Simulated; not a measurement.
One change: `CCC(Cl)Cl` becomes `C[SiH2]C(Cl)Cl`.

PBE0-D4/def2-TZVP geometries, multiplicity 1. Each molecule was computed in one conformer, which needn't be the lowest.

```tsv
property	`CCC(Cl)Cl`
size of the dipole moment (PBE/def2-TZVPP) / D	1.98
HOMO energy (PBE/def2-TZVPP) / eV	-7.15
HOMO–LUMO gap (PBE0/def2-TZVPP) / eV	8.75
size of the dipole moment (ωB97M-V/def2-TZVPP) / D	2.02
HOMO–LUMO gap (B3LYP/def2-TZVPP) / eV	8.20
HOMO energy (B3LYP/def2-TZVPP) / eV	-8.30
```

Task: Give the same properties after the change, and the shifts. (Best estimate.)

Result: The calculation gave: 
```json
{"property": "size of the dipole moment (PBE/def2-TZVPP) / D", "`C[SiH2]C(Cl)Cl`": "1.31", "shift": "-0.67"}
{"property": "HOMO energy (PBE/def2-TZVPP) / eV", "`C[SiH2]C(Cl)Cl`": "-6.74", "shift": "0.41"}
{"property": "HOMO–LUMO gap (PBE0/def2-TZVPP) / eV", "`C[SiH2]C(Cl)Cl`": "7.77", "shift": "-0.98"}
{"property": "size of the dipole moment (ωB97M-V/def2-TZVPP) / D", "`C[SiH2]C(Cl)Cl`": "1.42", "shift": "-0.60"}
{"property": "HOMO–LUMO gap (B3LYP/def2-TZVPP) / eV", "`C[SiH2]C(Cl)Cl`": "7.30", "shift": "-0.90"}
{"property": "HOMO energy (B3LYP/def2-TZVPP) / eV", "`C[SiH2]C(Cl)Cl`": "-7.85", "shift": "0.45"}
```

With PBE0 the HOMO rises by 0.50 eV and the LUMO falls by 0.49 eV, so the gap narrows by about 0.99 eV. PBE moves the HOMO by 0.41 eV and ωB97M-V by 0.55 eV. Dipoles are sizes alone; their direction can turn.

B3LYP here is the variant with VWN-RPA as its local correlation; programs differ in this.

Positive LUMOs are unbound, so they and the gaps depend on the basis.

Wall-clock times of runs on species here (11 atoms): PBE0-D4/def2-TZVPP single point (2 runs), 3.3 to 4.2 s each; B97M-V/def2-TZVPP single point, 10 s; wB97M-V/def2-TZVPP single point (2 runs), 13 to 15 s each; PBE0-D4/def2-TZVP relaxation (2 runs), 20 to 24 s each; PBE0-D4/def2-TZVP vibrational analysis, 2.7 min. They ran on 4 threads of Arm Neoverse V1. The hosts were shared, and the program was a development build.
